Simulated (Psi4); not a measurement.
lithium fluoride (FLi), singlet, at a GFN2-xTB geometry (such geometries of metal compounds can be far from the true shape).

The Psi4 input:
```
memory 2 GB

molecule {
0 1
Li   -0.00000000   -0.00000000   -1.14043347
F     0.00000000    0.00000000    0.38014449
}

set {
  basis cc-pvtz
  scf_type pk
  puream true
  d_convergence 1e-8
  dft_radial_points 99
  dft_spherical_points 590
}

energy('b3lyp')
print_variables()
```

Task: What does this run give for the total energy, number of basis functions, dipole moment, nuclear repulsion energy?

Result: 
The total energy comes out as -107.471316 Ha. The number of basis functions is 60 and the dipole moment is 5.94 D. The nuclear repulsion energy is 9.3963 Eh.
